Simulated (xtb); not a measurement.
Bi, quartet (GFN-xTB shapes and energies of metal compounds can be far from the true ones).

Input for xtb:
```
$ xtb mol.xyz --gfn 2 --uhf 3 --json

# file mol.xyz
1

Bi     0.00000000     0.00000000     0.00000000
```

Question: Predict the total energy from GFN2-xTB.

Answer: -2.2630 Eh
